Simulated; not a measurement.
Q: These are the eigenvalues of the occupied orbitals of an atom or ion with whole-number occupations (eV). All-electron calculation, Dirac Kohn-Sham, relativistic LDA (MacDonald-Vosko exchange, VWN5 correlation), spin-unpolarised, spherical densities, finite nucleus; Fermi nuclear charge, rms radius of each element as measured or else 0.836 A^(1/3) + 0.57 fm. Program: a radial shooting solver on a logarithmic mesh with Libxc functionals.

| orbital | eigenvalue |
|---|---|
| 1s1/2 | -147270.4 |
| 2s1/2 | -33371.63 |
| 2p1/2 | -32568.58 |
| 2p3/2 | -26767.19 |
| 3s1/2 | -12651.73 |
| 3p1/2 | -12319.15 |
| 3p3/2 | -10820.04 |
| 3d3/2 | -10357.87 |
| 3d5/2 | -10054.70 |

Which element is it, and in what charge state? The configuration may be excited. Open shells, if any, fill j = l - 1/2 first.

A: Z = 100, fermium, charge +77: Fm77+ in [Ar] 3d5. The list shows which subshells hold electrons but not how many an open one holds; the 1s level, -5412.1 hartree, gives Z - s = 104.0 by -(Z - s)^2/2, which with screening and relativity narrows Z to a few neighbours, and the depths of the outer levels then fix element, charge and occupations together.

The calculation behind this took 0.06 s of wall time on one thread (processor not recorded).
